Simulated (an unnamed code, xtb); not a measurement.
Reaction R1 → P1 + P2, each structure at its B3LYP-D3(BJ)/def2-TZVP stationary point, reached from a drawn start (curvature not checked).
R1: H2O3S (SMILES O=S(O)O), charge 0, multiplicity 1.
P1, H2O (SMILES O) (charge 0, multiplicity 1):
```xyz
3

O      0.0000     0.0000     0.3896
H      0.0000     0.7650    -0.1949
H      0.0000    -0.7650    -0.1949
```
P2: SO2 (SMILES O=S=O), charge 0, multiplicity 1.

P less R. No zero-point or thermal terms. One arrangement of each flexible species, with no search for the lowest.

Run with the unnamed code; xtb for the GFN methods. All values are computed, each at the level named.

### Question
One of these levels gives 1.30 kcal/mol for the reaction energy. Which one is it?
A) GFN1-xTB
B) r2SCAN/def2-TZVPPD
C) PBE/def2-TZVPPD
D) HF/aug-cc-pV(Q+d)Z

### Answer
B, r2SCAN/def2-TZVPPD. The others give 27.97 (GFN1-xTB), 1.76 (HF/aug-cc-pV(Q+d)Z), -1.17 (PBE/def2-TZVPPD)
